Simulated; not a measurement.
Harmonic frequencies (cm⁻¹) at PBE0-D4/def2-TZVP from the program: 65, 92, 148, 240, 268, 324, 354, 409, 476, 506, 664, 700, 793, 834, 922, 964, 969, 1021, 1094, 1186, 1202, 1224, 1351, 1355, 1390, 1406, 1426, 1474, 1483, 1493, 1497, 1899, 1905, 2998, 3012, 3022, 3034, 3042, 3088, 3104, 3113, 3115.

Each molecule was computed in one conformer, which needn't be the lowest.

(1) Which molecule is it?
A. `[NH2][Al]([NH2])[O][SiH3]`
B. `CC(C)[CH2][AlH2]`
C. `C[CH2][Al]([OH])[SH]`
D. `C[CH2][AlH][CH2]C`

Results:

(1) B.

Wall times of runs on species here: PBE0-D4/def2-TZVP vibrational analysis (4 runs), 91 s to 8.3 min each. They ran on 2 to 4 threads of AMD EPYC 7R13 or Arm Neoverse V1 (where recorded), plus one NVIDIA H100 GPU for one of the runs. Some shared hosts and GPUs; development build.
